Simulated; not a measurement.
Values are calculated unless marked as measured or tabulated.
Dy, configuration [Xe] 4f10 6s2 (the NIST ground configuration). Code: a radial shooting solver on a logarithmic mesh with Libxc functionals. Model: Dirac Kohn-Sham, BLYP, spin-unpolarised, spherical densities, point nucleus; open shells are shared between the two j in proportion to 2j + 1.

X-ray form factor f0, the Fourier transform of the density (f0(0) = 66):

sin(theta)/lambda (1/angstrom),f0 (electrons)
0.05,64.687
0.1,61.735
0.15,58.369
0.2,54.924
0.25,51.470
0.3,48.116
0.4,42.081
0.5,37.078
0.6,32.919
0.8,26.396
1,21.769
1.25,18.053
1.5,15.681
2,12.136

Cost: the run behind this took 0.22 s of wall time on one thread (processor not recorded).
